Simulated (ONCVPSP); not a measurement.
LDA (Perdew-Zunger) ONCV dataset for praseodymium, scalar-relativistic all-electron reference.

The input file (ONCVPSP 4.0.1):

```
# ATOM AND REFERENCE CONFIGURATION
# atsym  z   nc   nv     iexc    psfile
  Pr 59.00    9    4        3      upf
#
#   n    l    f
    1    0    2.00
    2    0    2.00
    2    1    6.00
    3    0    2.00
    3    1    6.00
    3    2   10.00
    4    0    2.00
    4    1    6.00
    4    2   10.00
    4    3    3.00
    5    0    2.00
    5    1    6.00
    6    0    2.00
#
# PSEUDOPOTENTIAL AND OPTIMIZATION
# lmax
    3
#
#   l,   rc,      ep,       ncon, nbas, qcut
    0    2.55    0.00    4    9    6.20
    1    2.85    0.00    5    8    5.90
    2    2.30    0.19    4    7    4.50
    3    1.75    0.00    4    9    9.60
#
# LOCAL POTENTIAL
# lloc, lpopt,  rc(5),   dvloc0
    2    5    2.30    0.00
#
# VANDERBILT-KLEINMAN-BYLANDER PROJECTORs
# l, nproj, debl
    0    2    0.60
    1    3    1.60
    2    0    1.80
    3    3    3.90
#
# MODEL CORE CHARGE
# icmod, fcfact, rcfact
    0    0.00    0.00
#
# LOG DERIVATIVE ANALYSIS
# epsh1, epsh2, depsh
   -3.00    5.00    0.02
#
# OUTPUT GRID
# rlmax, drl
    6.00    0.01
#
# TEST CONFIGURATIONS
# ncnf
    4
# nvcnf
#   n    l    f
    4
    4    3    3.00
    5    0    2.00
    5    1    6.00
    6    0    1.00
#
    4
    4    3    3.00
    5    0    2.00
    5    1    6.00
    6    0    0.00
#
    4
    4    3    2.00
    5    0    2.00
    5    1    6.00
    6    0    0.00
#
    5
    4    3    3.00
    5    0    2.00
    5    1    6.00
    6    0    1.50
    5    2    0.50
#
```

Command:

```bash
oncvpsp.x < Pr.dat > Pr.out
```

Resulting log (shortened: citation, most of the input echo, consistency checks and plot data are left out):

```
ONCVPSP  (Optimized Norm-Conservinng Vanderbilt PSeudopotential)
scalar-relativistic version 4.0.1

test_data: rc < rc(lloc) for l = 3.  Not allowed.
ERROR: test_data found   1 ERROR; stopping
```

The run stopped because the input breaks a rule of the program: no channel may have a smaller radius than the local channel.

The run took about 0.01 s on one core of a shared server CPU.
